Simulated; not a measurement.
Geometry optimisation, DFT LDA, scalar-relativistic, plane waves, PAW.

Input file:

```yaml
crystal:
  lattice:
    - [10.04, 0.0, 0.0]
    - [-5.02, 8.694895, 0.0]
    - [0.0, 0.0, 11.0]
  atoms:
    - { symbol: B, position: [0.0, 0.0, 0.0909091] }
    - { symbol: "N", position: [0.1666667, 0.0833333, 0.0909091] }
    - { symbol: B, position: [0.0, 0.25, 0.0909091] }
    - { symbol: "N", position: [0.1666667, 0.3333333, 0.0909091] }
    - { symbol: B, position: [0.0, 0.5, 0.0909091] }
    - { symbol: "N", position: [0.1666667, 0.5833333, 0.0909091] }
    - { symbol: B, position: [0.0, 0.75, 0.0909091] }
    - { symbol: "N", position: [0.1666667, 0.8333333, 0.0909091] }
    - { symbol: B, position: [0.25, 0.0, 0.0909091] }
    - { symbol: "N", position: [0.4166667, 0.0833333, 0.0909091] }
    - { symbol: B, position: [0.25, 0.25, 0.0909091] }
    - { symbol: "N", position: [0.4166667, 0.3333333, 0.0909091] }
    - { symbol: B, position: [0.25, 0.5, 0.0909091] }
    - { symbol: "N", position: [0.4166667, 0.5833333, 0.0909091] }
    - { symbol: B, position: [0.25, 0.75, 0.0909091] }
    - { symbol: "N", position: [0.4166667, 0.8333333, 0.0909091] }
    - { symbol: B, position: [0.5, 0.0, 0.0909091] }
    - { symbol: "N", position: [0.6666667, 0.0833333, 0.0909091] }
    - { symbol: B, position: [0.5, 0.25, 0.0909091] }
    - { symbol: "N", position: [0.6666667, 0.3333333, 0.0909091] }
    - { symbol: B, position: [0.5, 0.5, 0.0909091] }
    - { symbol: "N", position: [0.6666667, 0.5833333, 0.0909091] }
    - { symbol: B, position: [0.5, 0.75, 0.0909091] }
    - { symbol: "N", position: [0.6666667, 0.8333333, 0.0909091] }
    - { symbol: B, position: [0.75, 0.0, 0.0909091] }
    - { symbol: "N", position: [0.9166667, 0.0833333, 0.0909091] }
    - { symbol: B, position: [0.75, 0.25, 0.0909091] }
    - { symbol: "N", position: [0.9166667, 0.3333333, 0.0909091] }
    - { symbol: B, position: [0.75, 0.5, 0.0909091] }
    - { symbol: "N", position: [0.9166667, 0.5833333, 0.0909091] }
    - { symbol: B, position: [0.75, 0.75, 0.0909091] }
    - { symbol: "N", position: [0.9166667, 0.8333333, 0.0909091] }
    - { symbol: S, position: [0.966255, 0.5549146, 0.2509091] }
    - { symbol: H, position: [1.0942472, 0.5476136, 0.2690909] }
    - { symbol: H, position: [1.0387825, 0.7070428, 0.2690909] }
basis:
  ecutwfc: 420.0
kpoints:
  mp_grid: { grid: [1, 1, 1] }
hamiltonian:
  xc: lda
scf:
  occupations: { method: fermi_dirac, width: 0.05 }
  lower_state_search: "off"
relax:
  f_tol: 0.03
  max_steps: 60
  adjacent_minimum: "off"
```

Command:

```bash
$ dft run input.yaml --threads 2 --pin off --max-ram 5120MiB --backend cpu --events-out ev --progress --plain --runs-dir out
```

Q: Where does it end, and by what steps?

A: It converged. Limits of this set-up: coarse k mesh, slab without dipole correction, no dispersion correction for a molecule that may bind weakly. After 24 steps the energy has fallen by 4.910 eV; H34 moved furthest, 2.57 Å. Parted: B5–S33, N30–S33.

| step | energy less start (eV) | largest force component (eV/Å) | accepted |
| --- | --- | --- | --- |
| 0 | 0.0000 | 6.991 | yes |
| 1 | -2.0123 | 4.916 | yes |
| 2 | -3.4562 | 2.475 | yes |
| 3 | -3.9466 | 1.474 | yes |
| 4 | -4.2127 | 1.301 | yes |
| 5 | -4.4749 | 1.039 | yes |
| 6 | -4.7000 | 0.573 | yes |
| 7 | -4.8161 | 0.332 | yes |
| 8 | -4.8533 | 0.141 | yes |
| 9 | -4.8676 | 0.273 | yes |
| 10 | -4.8742 | 0.114 | yes |
| 11 | -4.8749 | 0.215 | yes |
| 12 | -4.8778 | 0.081 | yes |
| 13 | -4.8794 | 0.059 | yes |
| 14 | -4.8798 | 0.374 | yes |
| 15 | -4.8849 | 0.187 | yes |
| 16 | -4.8897 | 0.091 | yes |
| 17 | -4.8950 | 0.157 | yes |
| 18 | -4.8973 | 0.276 | yes |
| 19 | -4.9028 | 0.170 | yes |
| 20 | -4.9064 | 0.052 | yes |
| 21 | -4.9085 | 0.095 | yes |
| 22 | -4.9093 | 0.131 | yes |
| 23 | -4.9099 | 0.052 | yes |
| 24 | -4.9101 | 0.015 | yes |

```xyz
35
Lattice="10.0400 0.0000 0.0000 -5.0200 8.6949 0.0000 0.0000 0.0000 11.0000" Properties=species:S:1:pos:R:3
B 0.024 -0.043 0.885
N 1.279 0.681 0.891
B -1.231 2.130 0.886
N 0.025 2.855 0.886
B -2.484 4.303 0.881
N -1.230 5.028 0.873
B -3.744 6.477 0.875
N -2.486 7.201 0.899
B 2.534 -0.042 0.896
N 3.789 0.681 0.895
B 1.279 2.131 0.890
N 2.534 2.855 0.890
B 0.025 4.303 0.883
N 1.280 5.028 0.885
B -1.228 6.476 0.884
N 0.025 7.202 0.888
B 5.045 -0.043 0.891
N 6.299 0.681 0.890
B 3.789 2.131 0.892
N 5.044 2.855 0.889
B 2.534 4.304 0.887
N 3.789 5.028 0.883
B 1.280 6.477 0.886
N 2.534 7.202 0.886
B 7.554 -0.044 0.888
N 8.809 0.681 0.886
B 6.300 2.131 0.889
N 7.554 2.855 0.881
B 5.043 4.304 0.882
N 6.299 5.029 0.870
B 3.789 6.477 0.883
N 5.044 7.203 0.875
S 6.720 5.226 3.939
H 7.204 5.666 5.127
H 7.331 6.238 3.270
```

Whether the end is a true minimum wasn't checked by a vibrational analysis.

Time of the run: 67 s on 2 threads of Arm Neoverse V1 (shared host), peak memory 0.65 GiB.
